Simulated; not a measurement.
F3S, charge -1, singlet, at a GFN2-xTB geometry (a state made from the parent by changing its charge) (a gas-phase anion, which may not be bound at this level), with bond 1-2 at 1.25 times its length; the program with PBE0/pcseg-1.

Here is a job for the program.
Input:
```yaml
crystal:
  periodic: [false, false, false]
  atoms:
    - {symbol: F, position_ang: [2.09294297, -0.92552099, 0.11318964]}
    - {symbol: S, position_ang: [0.19449596, 0.33154171, 0.05171025]}
    - {symbol: F, position_ang: [-1.41601136, 1.18079348, -0.02186657]}
    - {symbol: F, position_ang: [-0.64301281, -1.09609250, -0.17095651]}
basis:
  gaussian:
    orbitals: pcseg-1.json
hamiltonian:
  xc: pbe0
total_charge: -1
scf: {lower_state_search: standard}
magnetization: {spin_polarized: true}
```
The basis file holds pcseg-1 in the JSON format of the Basis Set Exchange.

Output, abridged:

```
Functional definition: PBE0
544 factors; integrals over basis functions are off by at most 1.2e-3 eV
mean field evaluation 1: about -18969.3816 eV, gradient 2.2e1 eV
mean field evaluation 2: about -18931.0049 eV, gradient 1.0e2 eV
mean field evaluation 4: about -18971.4179 eV, gradient 7.7e0 eV
mean field evaluation 8: about -18971.7557 eV, gradient 6.7e-1 eV
mean field evaluation 16: about -18971.7577 eV, gradient 4.5e-5 eV
mean field -18971.75773935 eV, -697.1992374019 hartree, gradient 4.7e-5 eV, S^2 0.000000; 0 other end points of the search recorded, 0 dependent functions left out
reference -18971.75775624 eV, -697.1992380225 hartree; 22, 22 occupied and 38, 38 virtual orbitals, 544 factors
Total energy: -18971.75775624 eV, -697.1992380225 hartree
```
